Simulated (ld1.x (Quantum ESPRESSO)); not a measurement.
## PBE RRKJ dataset for osmium (Os), scalar-relativistic all-electron reference.

- Element: osmium
- Generator: ld1.x (Quantum ESPRESSO) 7.5
- Type: norm-conserving RRKJ (Kleinman–Bylander form)
- Functional: PBE
- Relativity: scalar-relativistic
- Frozen core: [Kr] 4d10 4f14 5s2
- Valence charge: 14
- Reference configuration: 5p6 5d6 6s1.5 6p0 (charge +0.5)
- Partial waves: 6s (bound): rc 1.95 bohr; 5d (bound): rc 2.30 bohr; 5f channel at -0.1 Ry: rc 2.25 bohr; 5p (bound): rc 1.20 bohr
- Local potential: the p channel
- Core correction: none
- rho0: 0.001

All-electron outer shells of the reference configuration (PBE, scalar-relativistic, ld1.x):

| shell | level (eV) | outermost node (bohr) | outermost maximum (bohr) |
| --- | --- | --- | --- |
| 4f | -55.85 | – | 0.40 |
| 5p | -54.73 | 0.55 | 1.03 |
| 5d | -10.07 | 0.60 | 1.36 |
| 6s | -9.55 | 1.20 | 2.45 |
| 6p | -4.05 | 1.43 | 3.30 |

**Question.** Does this generation succeed?

**Answer.** No. ld1.x (Quantum ESPRESSO) 7.5 stopped with "compute_chi: n is too large": the Bessel-function wave could not be built (negative determinant in compute_phi), and the routine for χ then failed on it.

The run behind this lasted 0.19 s of wall time on one thread (processor not recorded).
